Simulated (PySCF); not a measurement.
## A survey of 29Si NMR shifts

Calculated, not measured (PySCF 2.14): shieldings: GIAO PBE0/pcSseg-1, geometry from GFN2-xTB. Fast rotation and ring inversion assumed for equivalent nuclei, non-relativistic, single conformer, gas phase.

Shieldings were converted by a linear fit to measured shifts: 29Si (scatter 8.9 ppm rms, 25.8 ppm with the 6 outliers that the fit left out vs TMS, solution or neat liquid). Occasional misses reach two or three times the rms, and more in compound classes unlike the fitted ones.

Problem. Give the 29Si shifts of `F[SiH]1N[SiH2]N[SiH2]N1`, `C=C[SiH2]/C(F)=C/C#CC#N`, `[SiH3]c1nnsc1[SiH3]`, `CCO[SiH](N)N`, `CC1=C[SiH2][C@@H]1C[C@H](F)Cl`.

Solution. 
```
                                        compound                                                   environment  δ (ppm)
[F:1][SiH:2]1[NH:3][SiH2:4][NH:5][SiH2:6][NH:7]1        Si2: silicon bonded to F, 2 N, H, in a 6-membered ring    -34.4
[F:1][SiH:2]1[NH:3][SiH2:4][NH:5][SiH2:6][NH:7]1  Si4/6: silicon bonded to 2 N, 2 H, in a 6-membered ring (×2)    -35.0
                         C=C[SiH2]/C(F)=C/C#CC#N                                    silicon bonded to 2 C, 2 H    -50.3
     [SiH3:1][c:2]1[n:3][n:4][s:5][c:6]1[SiH3:7]                                 Si1: silicon bonded to C, 3 H    -73.4
     [SiH3:1][c:2]1[n:3][n:4][s:5][c:6]1[SiH3:7]                                 Si7: silicon bonded to C, 3 H    -76.9
                                    CCO[SiH](N)N                                   silicon bonded to 2 N, O, H    -34.1
                   CC1=C[SiH2][C@@H]1C[C@H](F)Cl              silicon bonded to 2 C, 2 H, in a 4-membered ring    -43.1
```

Problem. Match the shifts -26.4, -35.9, -51.9, -64.1 ppm to `C#C[SiH2]N(C)CCC(F)F`, `C=C/C(C)=N\[C@@H]([SiH3])C(F)F`, `C#CC[C@@](F)(CCl)[SiH2]C`, `CC1=C[SiH2][C@](F)(CCl)C1`.

Solution. -26.4: CC1=C[SiH2][C@](F)(CCl)C1 (silicon bonded to 2 C, 2 H, in a 5-membered ring); -35.9: C#CC[C@@](F)(CCl)[SiH2]C (silicon bonded to 2 C, 2 H); -51.9: C#C[SiH2]N(C)CCC(F)F (silicon bonded to C, N, 2 H); -64.1: C=C/C(C)=N\[C@@H]([SiH3])C(F)F (silicon bonded to C, 3 H).

Time and hardware: 9 timed runs behind this (PBE0/pcSseg-1 NMR shielding; inputs of 13 to 21 atoms) took 18 to 86 s of wall time each (median 54 s), on one thread of various Arm Neoverse and Intel Xeon processors (where recorded). Some hosts were shared with other jobs, which can slow a run.
